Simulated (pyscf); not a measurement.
## Hydrogen shift: O=Mo(=O)(OH)–Cl (SMILES [O]=[Mo](=[O])([OH])[Cl]) → O=Mo(=O)(OH)–Cl (SMILES [O]=[Mo](=[O])([OH])[Cl])

Gas phase, singlet surface, charge 0. Bonds broken: O4–H6. Bonds formed: O1–H6. Single points on ωB97X-D3(BJ)/def2-SVP structures (PySCF, gas phase).

Transition state (Å):

```xyz
6

O      0.1742     0.6374     0.0887
Mo    -1.2567    -0.3473     0.3391
O     -1.2430    -1.8218    -0.4268
O     -2.1657     0.9092    -0.4823
Cl    -1.8116    -0.6067     2.5154
H     -0.8997     1.2952    -0.3395
```

One imaginary mode, 2130i cm⁻¹; descent along it reached the two sides named.

| bond | change | reactant side (Å) | saddle | product side |
|---|---|---|---|---|
| O4–H6 | breaks | 0.966 | 1.331 | 3.1 |
| O1–H6 | forms | 3.1 | 1.330 | 0.966 |

Electronic energies relative to the reactant's lowest minimum found (kJ/mol):

| level | barrier | reaction energy | reverse barrier |
|---|---|---|---|
| ωB97X-D3(BJ)/def2-TZVP | 227.9 | 0.0 | 227.9 |
| PBE/def2-TZVP | 192.7 | 0.0 | 192.7 |
| r²SCAN/def2-TZVP | 206.5 | 0.0 | 206.5 |
| B3LYP-D3(BJ)/def2-TZVP | 220.6 | 0.0 | 220.6 |
| PBE0-D3(BJ)/def2-TZVP | 214.0 | 0.0 | 214.0 |
| M06-2X/def2-TZVP | 229.7 | 0.0 | 229.7 |
| ωB97M-D3(BJ)/def2-TZVP | 226.9 | 0.0 | 226.9 |
| HF/def2-TZVP | 287.0 | 0.0 | 287.0 |

With ωB97M-D3(BJ)/def2-TZVP energies and thermal terms (ideal gas, 1 atm, RRHO with modes under 100 cm⁻¹ raised to 100, one conformer, R ln 2 for chiral ones without a mode under 150 cm⁻¹), in kJ/mol:

| T (K) | ΔH‡ | ΔG‡ | ΔH | ΔG |
|---|---|---|---|---|
| 298 | 215.9 | 220.6 | 0.0 | 0.0 |
| 600 | 212.7 | 226.7 | 0.0 | 0.0 |
| 900 | 210.4 | 234.2 | 0.0 | 0.0 |
| 1200 | 208.7 | 242.4 | 0.0 | 0.0 |

At the saddle there is also a short H–Mo contact that neither side keeps. It comes with the tight four-membered Mo–O–H–O ring and doesn't by itself show that Mo assists the step. This is the saddle that the search found; another between the same sides may lie lower. Elements past Kr carry the def2 core potentials, without spin-orbit coupling.
